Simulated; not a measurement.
Consider the ligand exchange at a Ge–Te bond: `[CH3][GeH2][TeH]` + `C#CO` → `C#C[O][GeH2][CH3]` + H₂Te.

Program: an electronic-structure code. Geometries: PBE0-D4/def2-TZVP. ΔE: electronic, gas phase. CBS: MP2 limit from def2 TZ/QZ plus the TZ coupled-cluster correction, frozen cores. This one scheme is used for every species. Functionals use def2-TZVPP. B3LYP here is the variant with VWN-RPA as its local correlation; programs differ in this. def2 core potentials past Kr. For Ge, Te outer-core shells are correlated without core-valence functions, which leaves a few kJ/mol of doubt a bond. Scalar relativity is left out up to krypton. One conformer a species, not always the lowest.

`[CH3][GeH2][TeH]`:

```xyz
9

C    -1.020   -0.537    0.579
Ge    0.126    0.820   -0.229
Te    2.577    0.067   -0.243
H    -2.054   -0.186    0.603
H    -0.687   -0.745    1.596
H    -0.973   -1.458   -0.002
H     0.131    2.117    0.599
H    -0.323    1.133   -1.667
H     2.223   -1.212   -1.236
```

`C#CO`:

Cartesian coordinates in Å:
```
C -0.848 -0.659 0.291
C 0.016 0.030 -0.172
O 0.925 0.764 -0.744
H -1.612 -1.270 0.706
H 1.519 1.135 -0.081
```

`C#C[O][GeH2][CH3]`:

```xyz
11

C    -0.791   -0.157    2.558
C    -1.027    0.331    1.485
O    -1.286    0.850    0.338
Ge    0.077    0.903   -0.888
C     0.693   -0.915   -1.124
H    -0.610   -0.575    3.517
H    -0.628    1.514   -2.104
H     1.137    1.838   -0.288
H     0.973   -1.326   -0.154
H    -0.098   -1.527   -1.557
H     1.562   -0.935   -1.784
```

H₂Te:

Cartesian coordinates in Å:
```
Te 0.427 -0.579 0.296
H -1.064 -0.476 -0.418
H 0.637 1.054 0.123
```

```
             level  ΔE (kJ/mol)
          B3LYP-D4         14.7
           ωB97M-V         15.5
              PBE0         25.0
             B3LYP         14.4
SCS-MP2/def2-TZVPP         10.4
    MP2/def2-QZVPP         20.7
SCS-MP2/def2-QZVPP         14.7
     MP2/CBS(def2)         24.7
```

**Question.** What does CCSD(T)/CBS give? (Best estimate.)

**Answer.** Computed: +20.0 kJ/mol. The listed levels differ from it by -5.3, -4.5, 5.0, -5.6, -9.6, 0.7, -5.3, 4.7 kJ/mol.

Largest T1 diagnostic among the species: 0.013.

In def2-TZVPP, CCSD(T) changes the Hartree–Fock value by +3.0 kJ/mol (the triples alone add −0.0 kJ/mol) and MP2 changes it by +7.7 kJ/mol.

CCSD(T)/CBS has its own doubt, a few kJ/mol and more with outer-core shells, so smaller differences from it don't rank the levels.

Wall-clock times of runs on species here (3 to 11 atoms): B97M-V/def2-TZVPP single point (3 runs), 0.9 to 9 s each; B3LYP-D4/def2-TZVPP single point (4 runs), 0.35 to 4.4 s each; wB97M-V/def2-TZVPP single point (4 runs), 0.95 to 11 s each; PBE0-D4/def2-TZVP relaxation (4 runs), 1.4 to 26 s each; CCSD(T)/def2-QZVPP single point (2 runs), 3 to 33 s each; CCSD(T)/def2-TZVPP single point (4 runs), 0.75 s to 4 min each. They ran on 2 to 4 threads of Arm Neoverse V1 or Arm Neoverse V2 (where recorded). Some hosts were shared, so the times are rough. The program was a development build.
